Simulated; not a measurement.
Lr4+, configuration [Rn] 5f13 (the NIST ground configuration).

Calculated with a radial shooting solver on a logarithmic mesh with Libxc functionals: Dirac Kohn-Sham, Slater X-alpha with alpha = 0.958, spin-unpolarised, spherical densities, finite nucleus; open shells fill j = l - 1/2 first; Fermi nuclear charge, rms radius 5.95 fm (estimated from 0.836 A^(1/3) + 0.57 fm).

Energy parts (eV):
| part | energy |
|---|---|
| total | -1032433.12 |
| kinetic | 1358727.68 |
| electron-nucleus | -2744288.04 |
| Hartree | 375311.48 |
| exchange | -22184.24 |

Orbitals (lengths in bohr, moments of r in powers of bohr; <r^-3> diverges for s and p1/2):
| orbital | occ. | eigenvalue (eV) | <r^-3> | <1/r> | <r> | small-component weight |
|---|---|---|---|---|---|---|
| 1s1/2 | 2 | -153768.4 | - | 152.7 | 0.01142 | 1.67e-01 |
| 2s1/2 | 2 | -30162.90 | - | 39.81 | 0.04695 | 4.04e-02 |
| 2p1/2 | 2 | -29298.30 | - | 40.01 | 0.03721 | 4.08e-02 |
| 2p3/2 | 4 | -22415.42 | 54070 | 26.07 | 0.04906 | 3.26e-02 |
| 3s1/2 | 2 | -7938.230 | - | 14.26 | 0.1230 | 1.41e-02 |
| 3p1/2 | 2 | -7521.976 | - | 14.23 | 0.1145 | 1.41e-02 |
| 3p3/2 | 4 | -5886.135 | 14150 | 10.51 | 0.1356 | 1.17e-02 |
| 3d3/2 | 4 | -5223.094 | 2555 | 10.42 | 0.1160 | 1.16e-02 |
| 3d5/2 | 6 | -4915.392 | 1821 | 9.773 | 0.1220 | 1.11e-02 |
| 4s1/2 | 2 | -2195.207 | - | 6.125 | 0.2644 | 5.37e-03 |
| 4p1/2 | 2 | -1996.519 | - | 6.032 | 0.2606 | 5.29e-03 |
| 4p3/2 | 4 | -1544.432 | 3994 | 4.760 | 0.3002 | 4.35e-03 |
| 4d3/2 | 4 | -1229.001 | 694.6 | 4.594 | 0.2927 | 4.13e-03 |
| 4d5/2 | 6 | -1149.805 | 479.3 | 4.364 | 0.3038 | 3.92e-03 |
| 4f5/2 | 6 | -732.9710 | 126.8 | 4.139 | 0.2846 | 3.58e-03 |
| 4f7/2 | 8 | -710.3971 | 116.6 | 4.052 | 0.2899 | 3.50e-03 |
| 5s1/2 | 2 | -553.8590 | - | 2.804 | 0.5324 | 1.92e-03 |
| 5p1/2 | 2 | -469.1547 | - | 2.698 | 0.5454 | 1.82e-03 |
| 5p3/2 | 4 | -348.0827 | 1061 | 2.203 | 0.6275 | 1.45e-03 |
| 5d3/2 | 4 | -223.2082 | 160.9 | 1.990 | 0.6781 | 1.22e-03 |
| 5d5/2 | 6 | -205.2921 | 108.6 | 1.896 | 0.7052 | 1.14e-03 |
| 5f5/2 | 6 | -64.4972 | 17.70 | 1.443 | 0.9095 | 7.03e-04 |
| 5f7/2 | 7 | -61.4868 | 15.86 | 1.404 | 0.9333 | 6.72e-04 |
| 6s1/2 | 2 | -119.4930 | - | 1.192 | 1.143 | 4.96e-04 |
| 6p1/2 | 2 | -92.4265 | - | 1.080 | 1.245 | 4.15e-04 |
| 6p3/2 | 4 | -71.1329 | 177.3 | 0.8801 | 1.470 | 2.98e-04 |

The highest occupied level is 5f7/2 at -61.487 eV. Summed over all electrons, <r^2> = 41.13 bohr^2, which gives a Langevin (diamagnetic) susceptibility term of -32.6 x 10^-6 cm^3/mol. The density falls to 0.001 e/bohr^3 at r = 2.99 bohr. For comparison, the ionisation energy in NIST's Atomic Spectra Database is 56 eV (theoretical). In exact Kohn-Sham theory the highest level is minus the ionisation energy, but local and semilocal functionals leave it too shallow, through self-interaction and a potential that decays too fast; potentials with the right tail come closer.

Beside tabulated values, note that spin-unpolarised runs miss the spin-polarisation part of the exchange energy of open shells.

Run time: the calculation behind this took 0.18 s of wall time on one thread (processor not recorded).
